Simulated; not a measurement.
Task: Name a neutral molecule of C, F, O, Sn and H with LUMO energy (B3LYP/def2-TZVPP) between -0.75 and -0.45 eV and HOMO–LUMO gap (PBE/def2-TZVPP) between 5.00 and 5.30 eV (PBE0-D4/def2-TZVP geometry).

Result: `C[O][SnH]([CH3])[O]CC(F)(F)F` (-0.57 eV, 5.00 eV). Other molecules can fit too; these were computed, each in one conformer that needn't be the lowest.

B3LYP here is the variant with VWN-RPA as its local correlation; programs differ in this.

Wall time of a run on this molecule: PBE0-D4/def2-TZVP relaxation, 80 s. It ran on one NVIDIA H100 GPU, with 6 threads (processor not recorded). Shared GPU; development build.
